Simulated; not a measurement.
Results of a calculation; reference values are marked as such.
Pt2+, configuration [Xe] 4f14 5d7.5 6s0.5 (fractional occupations, a model configuration). Level of theory: scalar-relativistic Kohn-Sham, r2SCAN, spin-polarised, spherical densities, finite nucleus; open shells are filled with parallel spins first (spin-orbit coupling, left out, can overturn this in heavy ions); meta-GGA in the generalised Kohn-Sham scheme; Fermi nuclear charge, rms radius 5.427 fm (a radial shooting solver on a logarithmic mesh with Libxc functionals).

Local quantities along the radius. ELF = 1/(1 + alpha^2) is the electron localisation function; alpha = (tau - tau_W)/tau_unif compares the Pauli kinetic energy density with that of the uniform gas (summed over spins); r v_xc is r times the local exchange-correlation potential of spin up (hartree bohr, multiplicative part alone). tau is taken from the large components.

r (bohr)	ELF	alpha	r v_xc
0.0008711	1.000	0.02232	-0.1393
0.001181	0.999	0.02390	-0.1631
0.001613	0.999	0.02660	-0.1957
0.002186	0.999	0.03088	-0.2366
0.002962	0.999	0.03795	-0.2871
0.004015	0.997	0.05016	-0.3476
0.005485	0.995	0.07357	-0.4191
0.007433	0.986	0.1203	-0.4967
0.01007	0.952	0.2258	-0.5822
0.01365	0.812	0.4806	-0.6482
0.0185	0.494	1.011	-0.5741
0.02528	0.332	1.418	-0.6838
0.03426	0.504	0.9913	-0.8275
0.04643	0.724	0.6167	-1.030
0.06293	0.674	0.6962	-1.094
0.08597	0.374	1.294	-1.026
0.1165	0.479	1.044	-1.255
0.1579	0.718	0.6260	-1.513
0.214	0.463	1.077	-1.284
0.29	0.338	1.399	-1.318
0.3962	0.704	0.6477	-1.790
0.537	0.589	0.8358	-1.603
0.7278	0.319	1.461	-1.331
0.9863	0.566	0.8753	-1.447
1.347	0.613	0.7947	-1.400
1.826	0.392	1.245	-1.169
2.475	0.204	1.977	-0.8028
3.354	0.073	3.554	-0.4489
4.546	0.010	9.832	-0.2148
6.21	0.000	54.44	-0.06324

On this mesh the ELF has minima near r = 0.025, 0.10, 0.25, 0.73 bohr, which separate the shells, and maxima near 0.054 (0.74), 0.16 (0.72), 0.40 (0.70), 1.1 (0.65).

Run time: the calculation behind this needed 0.4 s of wall time on one thread of Arm Neoverse N1. The host was shared with other jobs, which can slow a run.
